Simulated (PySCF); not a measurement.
Molfile (atoms numbered from 1):
```
CH9GeNSi
     RDKit          3D

 13 12  0  0  0  0  0  0  0  0999 V2000
   -1.7176    0.7850   -0.3243 N   0  0  0  0  0  0  0  0  0  0  0  0
   -1.1047   -0.8359   -0.2112 Si  0  0  0  0  0  4  0  0  0  0  0  0
    0.7211   -0.8130   -0.6368 C   0  0  0  0  0  0  0  0  0  0  0  0
    1.6526    0.7261    0.1430 Ge  0  0  0  0  0  4  0  0  0  0  0  0
   -1.6906    1.2794   -1.2094 H   0  0  0  0  0  0  0  0  0  0  0  0
   -2.5456    1.0421    0.2008 H   0  0  0  0  0  0  0  0  0  0  0  0
   -1.7992   -1.8438   -1.0855 H   0  0  0  0  0  0  0  0  0  0  0  0
   -1.3162   -1.2558    1.2084 H   0  0  0  0  0  0  0  0  0  0  0  0
    0.8612   -0.7856   -1.7305 H   0  0  0  0  0  0  0  0  0  0  0  0
    1.1955   -1.7430   -0.2826 H   0  0  0  0  0  0  0  0  0  0  0  0
    1.2325    0.9278    1.6107 H   0  0  0  0  0  0  0  0  0  0  0  0
    3.1786    0.4904    0.0997 H   0  0  0  0  0  0  0  0  0  0  0  0
    1.3393    2.0038   -0.6560 H   0  0  0  0  0  0  0  0  0  0  0  0
  1  2  1  0
  2  3  1  0
  3  4  1  0
  1  5  1  0
  1  6  1  0
  2  7  1  0
  2  8  1  0
  3  9  1  0
  3 10  1  0
  4 11  1  0
  4 12  1  0
  4 13  1  0
M  END
```

Geometry: PBE0-D3(BJ)/def2-SVP; GIAO shifts from PySCF 2.14, gas phase, non-relativistic, averaged over equivalent atoms.

At B97-D/pcSseg-1 (144 basis functions, 17 s wall time on 1 thread of an Arm Neoverse V2, shared host):
| atoms | δ (ppm) |
| --- | --- |
| N1 | 11.9 |
| Si2 | -30.9 |
| C3 | -6.0 |
| Ge4 | -230.3 |
| H7/H8 | 4.89 |
| H11/H12/H13 | 4.04 |
| H9/H10 | 0.15 |
| H5/H6 | -0.08 |

Referencing at the same level of theory: NH3 for ¹⁵N (260.85 ppm); ²⁹Si (347.23 ppm), ¹³C (179.17 ppm), ¹H (31.41 ppm) against TMS; ⁷³Ge (1258.71 ppm) vs GeMe4.

Estimate the result of repeating the calculation with B3LYP/pcSseg-1.

Answers


| atoms | δ at B3LYP/pcSseg-1 | change |
| --- | --- | --- |
| N1 | 12.8 | +0.9 |
| Si2 | -31.4 | -0.5 |
| C3 | -7.3 | -1.3 |
| Ge4 | -228.2 | +2.1 |
| H7/H8 | 4.81 | -0.08 |
| H11/H12/H13 | 3.96 | -0.08 |
| H9/H10 | 0.05 | -0.10 |
| H5/H6 | -0.04 | +0.04 |

Shifts are taken against calculated references (same method and geometry level): NH3 for ¹⁵N (263.54 ppm); ²⁹Si (337.86 ppm), ¹³C (179.24 ppm), ¹H (31.38 ppm) vs TMS; ⁷³Ge (1291.94 ppm) vs GeMe4.

The largest change is at Ge4 (germanium bonded to C, 3 H). Cost: 144 basis functions, 12 s wall time on 1 thread of an Arm Neoverse V2, shared host.

Relativistic effects, spin–orbit coupling among them, are left out; they matter for Ge and for the light atoms bonded to it. Experimental scales use liquid or dissolved standards, which lie at an offset from isolated NH3 (liquid NH3: subtract about 20 ppm).
